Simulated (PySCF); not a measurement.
# Working out the ionisation energy of At

At [Xe] 4f14 5d10 6s2 6p5 (2P) → At⁺ [Xe] 4f14 5d10 6s2 6p4 (3P). Computed with PySCF 2.14 in aug-cc-pVTZ-PP with ECP60MDF, with a scalar-relativistic core potential. Frozen: 5s2 5p6 5d10. Energies in hartree (1 hartree = 27.21139 eV):

```csv
part,At (lower),At⁺ (upper)
UHF,-261.360482,-261.030308
MP2 opposite-spin,-0.078050,-0.057818
MP2 same-spin,-0.023060,-0.017169
```

Question: What does Hartree-Fock give?

Answer: (-261.030308) − (-261.360482) = 0.330174 hartree = 8.984 eV.

Question: What do MP2 and SCS-MP2 (6/5 opposite-spin, 1/3 same-spin) give?

Answer: The opposite-spin parts differ by 0.551 eV and the same-spin parts by 0.160 eV. MP2: 8.984 + (0.551) + (0.160) = 9.695 eV. SCS-MP2: 8.984 + 1.2 × (0.551) + (0.160)/3 = 9.699 eV.

Reference: 9.318 eV (measured; NIST Atomic Spectra Database, ionization energies), between the lowest levels; spin-orbit coupling is absent from the calculation.

What remains against the reference includes basis incompleteness, the frozen core and correlation beyond second order.
